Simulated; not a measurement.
A set of 12 reactions (redistribution), with CCSD(T)/CBS values in kJ/mol:

| reaction | ΔE |
| --- | --- |
| `C[O][In]([F])[SH]` + `OB(Br)O[SiH3]` → `[F][In]([SH])[O][SiH3]` + `COB(O)Br` | -20.4 |
| `CO[SiH](F)N=C=O` + `[Cl][GeH2][Cl]` → `CO[SiH2]F` + `O=C=[N][GeH]([Cl])[Cl]` | 64.6 |
| `C[NH][Ga]([SH])[Cl]` + `O[Si](F)(F)F` → `[OH][Ga]([SH])[Cl]` + `CN[Si](F)(F)F` | 25.1 |
| `O[SiH](O)[GeH3]` + `F[Si]S` → `O[SiH](S)[GeH3]` + `O[Si]F` | -19.3 |
| `C[O][In]([CH3])[F]` + `N[SiH](S)[GaH2]` → `C[O][In]([F])[SH]` + `C[SiH](N)[GaH2]` | -8.0 |
| `N[SiH2][GaH2]` + `CB[SiH2]SC` → `CS[SiH2][SiH2]N` + `C[BH][GaH2]` | 7.2 |
| `[NH2][AlH][SiH2][SiH2]Cl` + `CB[SiH2]S` → `[NH2][AlH][SiH2]S` + `CB[SiH2][SiH2]Cl` | 10.4 |
| `CO[SiH](F)N=C=O` + `BO[SiH3]` → `CO[SiH](F)O[SiH3]` + `BN=C=O` | -0.4 |
| `[F][Hf]([F])([Cl])[Cl]` + `CC(C)[NH][Zr]([Cl])([Cl])[Cl]` → `CC(C)[NH][Hf]([F])([Cl])[Cl]` + `[F][Zr]([Cl])([Cl])[Cl]` | 9.5 |
| `[F][Ge]([F])([Cl])[SeH]` + `F[SiH2]CS` → `SC[SiH2][SeH]` + `[F][Ge]([F])([F])[Cl]` | 81.1 |
| `[OH][Sc]([OH])[F]` + `C[O][Al]([OH])[O][SiH3]` → `[OH][Sc]([OH])[O][SiH3]` + `C[O][Al]([OH])[F]` | -2.6 |
| `[F][SnH]([SiH3])[Cl]` + `C[O][Ge]([F])([F])[F]` → `C[O][SnH]([F])[Cl]` + `[F][Ge]([F])([F])[SiH3]` | 13.0 |

Program: an electronic-structure code. Geometries: PBE0-D4/def2-TZVP. ΔE: electronic, gas phase. CCSD(T)/CBS is the MP2 limit (def2-TZVPP, def2-QZVPP) plus CCSD(T) − MP2 in def2-TZVPP, frozen cores. This one scheme is used for every species. DFT in def2-TZVPP. B3LYP here is the variant with VWN-RPA as its local correlation; programs differ in this. Elements past krypton have def2 core potentials. For Br, Ga, Ge, Hf, In, Sc, Se, Sn, Zr outer-core shells are correlated without core-valence functions, which leaves a few kJ/mol of doubt a bond. Scalar relativity is left out up to krypton. Each species was taken in one conformer, which may not be the lowest. Close contacts that the SMILES don't draw, and that count in the energies: Ga···S 2.70 Å in `N[SiH](S)[GaH2]`.

Q: Give the mean, mean absolute and largest difference (level minus CCSD(T)/CBS, kJ/mol) for: r2SCAN-D4, B3LYP-D4, ωB97X-V, B2PLYP, PBE, r2SCAN, PBE0, B3LYP, HF/def2-TZVPP, CCSD/def2-TZVPP, HF/def2-QZVPP, SCS-MP2/def2-QZVPP, HF/CBS(def2), CCSD/CBS(def2). (Estimate.)

A: Computed: 
```tsv
level	mean	mean absolute	largest
r2SCAN-D4	1.3	3.8	12.4
B3LYP-D4	0.8	3.7	11.7
ωB97X-V	-0.4	3.5	13.4
B2PLYP	0.4	3.1	8.4
PBE	0.4	5.0	11.8
r2SCAN	1.3	4.1	12.0
PBE0	0.8	3.7	11.1
B3LYP	0.7	5.5	10.6
HF/def2-TZVPP	-0.7	8.5	-37.9
CCSD/def2-TZVPP	0.2	3.4	11.8
HF/def2-QZVPP	-1.0	8.6	-38.6
SCS-MP2/def2-QZVPP	-0.5	2.2	5.1
HF/CBS(def2)	-1.0	8.6	-38.7
CCSD/CBS(def2)	0.0	1.4	-5.9
```

The largest T1 diagnostic in the set is 0.017, for `BN=C=O` (customary mark 0.02).

CCSD(T)/CBS is a level of theory with its own doubt, and the functionals carry their triple-zeta basis error, so these figures describe this set and don't rank the functionals.

Wall-clock times of runs on species here (4 to 16 atoms): PBE0-D4/def2-TZVPP single point (46 runs), 0.9 to 27 s each on 2 to 4 threads, plus one NVIDIA H100 GPU for 6 of the runs; wB97X-V/def2-TZVPP single point (46 runs), 2.2 to 27 s each on 2 to 4 threads, plus one NVIDIA H100 GPU for 6 of the runs; MP2/def2-QZVPP single point (41 runs), 3.4 s to 1.8 min each on 2 to 4 threads, plus one NVIDIA H100 GPU for 9 of the runs; PBE0-D4/def2-TZVP vibrational analysis (39 runs), 12 s to 6.8 min each on 2 to 4 threads, plus one NVIDIA H100 GPU for 6 of the runs. They ran on various AMD EPYC, Arm Neoverse and Intel Xeon processors (where recorded). Some hosts and some GPUs were shared, and the program was a development build.
